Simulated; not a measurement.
**Reading a saddle point**

A first-order saddle point of BH4OF3, closed shell, PBE0-D4/def2-TZVP, with one imaginary mode of 1251i cm⁻¹:

B1  (-0.324, -0.789, 0.079)
H2  (-1.183, 0.277, 0.386)
F3  (-0.938, -1.407, -0.936)
F4  (-0.208, -1.447, 1.251)
H5  (0.726, 0.959, -0.446)
O6  (0.982, -0.183, -0.333)
H7  (-0.750, 1.044, 0.058)
F8  (0.031, 1.892, -0.385)
H9  (1.664, -0.346, 0.327)
(Å)

Program: an electronic-structure code. Basis: def2-TZVPP and def2-QZVPP. Cores are frozen in the correlated methods. Extrapolation: Hartree–Fock as exp(−7.88 √X), correlation as X^−2.97.

(1) Which contacts change along the imaginary mode, and what lies on either side? (Judge from chemistry; the calculation decides.)

(2) Which side is lower, and how far does the saddle lie above each? (An estimate is asked for; the value comes from the calculation.)

T1 diagnostic: at most 0.012.

Answers

(1) The calculation gives: The step is BHF₂ ([F][BH][F]) + H₂O + HF → BHOF₂ ([OH][B]([F])[F]) + HF + H₂, with the molecules in contact on both sides. Shortening one way: B1–O6, H2–H7, H5–F8; lengthening the same way: B1–H2, H5–O6, H7–F8.
```json
{"pair": "B1–O6", "one side (Å)": "1.68", "saddle (Å)": "1.50", "other side (Å)": "1.36"}
{"pair": "H2–H7", "one side (Å)": "1.65", "saddle (Å)": "0.94", "other side (Å)": "0.75"}
{"pair": "H5–F8", "one side (Å)": "1.79", "saddle (Å)": "1.16", "other side (Å)": "0.93"}
{"pair": "B1–H2", "one side (Å)": "1.23", "saddle (Å)": "1.40", "other side (Å)": "3.21"}
{"pair": "H5–O6", "one side (Å)": "0.98", "saddle (Å)": "1.18", "other side (Å)": "1.76"}
{"pair": "H7–F8", "one side (Å)": "0.94", "saddle (Å)": "1.24", "other side (Å)": "2.77"}
```

(2) The calculation gives: The side with B1–O6, H2–H7, H5–F8 short is lower by 18.55 kcal/mol; the saddle lies 37.83 kcal/mol above it and 19.28 kcal/mol above the other (CCSD(T) at an estimated basis limit (MP2 extrapolated from triple and quadruple zeta, plus CCSD(T) − MP2 in triple zeta); electronic energies).

Labels in which every atom is bracketed show which atoms are joined, not bond orders.

For scale, one of the runs: CCSD(T)/def2-TZVPP, 211 basis functions (an equivalent command: `dft run in.yaml --threads 4`). Time: 110 s of wall clock on 4 CPU threads; the host was shared. Peak host memory: 3.4 GiB.
